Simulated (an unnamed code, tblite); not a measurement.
Removing an electron: [Ni(CN)4]2- (NiC4N4²⁻). Charge -2, multiplicity 1. Geometry: PBE-D4/def2-SVPD. The unnamed code, gas phase; energy differences of separate SCF runs; the oxidised species was run as a doublet alone.

```csv
atom,x (Å),y (Å),z (Å)
Ni1,0.000,0.000,0.000
C2,-0.764,0.246,-1.695
N3,-1.244,0.401,-2.765
C4,-0.723,-1.729,0.075
N5,-1.181,-2.818,0.123
C6,0.767,-0.247,1.694
N7,1.251,-0.404,2.761
C8,0.721,1.730,-0.074
N9,1.174,2.821,-0.119
```

The xTB rows come from tblite. A multiply charged anion in the gas phase is held together partly by the finite basis.

```csv
level,−HOMO (eV),vertical IE (eV),−LUMO (eV),HOMO–LUMO gap (eV),remarks
GFN1-xTB,1.64,4.86,-1.20,2.83,–
GFN2-xTB,1.42,4.55,-1.14,2.56,–
PBE-D4/def2-TZVPD,-2.21,1.04,-5.60,3.40,HOMO above zero (-2 singlet)
```

**Question.** Estimate the rows for r2SCAN-D4/def2-TZVPD, PBE0-D4/def2-TZVPD.

**Answer.** 
| level | −HOMO (eV) | vertical IE (eV) | −LUMO (eV) | HOMO–LUMO gap (eV) | remarks |
| --- | --- | --- | --- | --- | --- |
| r2SCAN-D4/def2-TZVPD | -2.03 | 0.86 | -5.72 | 3.69 | HOMO above zero (-2 singlet) |
| PBE0-D4/def2-TZVPD | -0.23 | 0.79 | -6.40 | 6.17 | HOMO above zero (-2 singlet) |

Relaxing the oxidised species (PBE-D4/def2-SVPD) changes its energy by -0.02 eV at PBE-D4/def2-TZVPD, so the adiabatic ionisation energy to this nearest minimum is 1.02 eV. At PBE0-D4/def2-TZVPD it is 0.74 eV.    A HOMO above zero means that the electron is unbound at that level or that self-interaction error raises the level; the energy of removing that electron tells which. Raw xTB energy differences between charge states are shifted by several eV; the methods need an empirical correction for them.

Wall times with 9 atoms in the input: PBE-D4/def2-TZVPD single point in the unnamed code (3 runs), 7 to 66 s each on 4 threads; PBE0-D4/def2-TZVPD single point in the unnamed code (2 runs), 18 to 64 s each on 4 threads; r2SCAN-D4/def2-TZVPD single point in the unnamed code (2 runs), 12 to 69 s each on 4 threads. They ran on Arm Neoverse V2. The times give a sense of scale, and aren't a controlled comparison. The hosts were shared with other jobs. The unnamed code was a development build.
